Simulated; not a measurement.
Reactions of `F[SiH](F)[S][GeH3]`.

Calculated with an electronic-structure code (gas phase, PBE0-D4/def2-TZVP geometries, no zero-point term in ΔE). CBS: MP2 limit from def2 TZ/QZ plus the TZ coupled-cluster correction, frozen cores. This one scheme is used for every species. For Ga, Ge outer-core shells are correlated without core-valence functions, which leaves a few kJ/mol of doubt a bond. Scalar relativity is left out up to krypton. One conformer a species, not always the lowest.

Task: Order these by ΔE at CCSD(T)/CBS, lowest first. (Best estimate.)
A. `F[SiH](F)[S][GeH3]` + `O[SiH2]O` → `O[SiH2]O[SiH](F)F` + `[SH][GeH3]`
B. `F[SiH](F)[S][GeH3]` + `N[SiH](Cl)Cl` → `F[SiH](F)N[SiH](Cl)Cl` + `[SH][GeH3]`
C. `F[SiH](F)[S][GeH3]` + `CO[SiH](O)F` → `CO[SiH](F)[O][GeH3]` + `F[SiH](F)S`
D. `F[SiH](F)[S][GeH3]` + `[AlH2][SH]` → `F[SiH](F)[AlH2]` + `S[S][GeH3]`
E. `F[SiH](F)[S][GeH3]` + `[F][GaH][Cl]` → `[F][Ga]([Cl])[GeH3]` + `F[SiH](F)S`
F. `F[SiH](F)[S][GeH3]` + `NB(O)Cl` → `NB(Cl)[O][GeH3]` + `F[SiH](F)S`

Result: A (-66.7 kJ/mol), B (-7.8 kJ/mol), E (+4.5 kJ/mol), C (+14.4 kJ/mol), F (+36.6 kJ/mol), D (+254.9 kJ/mol).

Largest T1 diagnostic: 0.013, for `[F][GaH][Cl]`.

Wall-clock times of runs on species here: PBE0-D4/def2-TZVP vibrational analysis (13 runs), 27 s to 3.4 min each. They ran on 2 to 4 threads of various AMD EPYC, Arm Neoverse and Intel Xeon processors (where recorded), plus one NVIDIA H100 GPU for one of the runs. Some shared hosts and GPUs; development build.
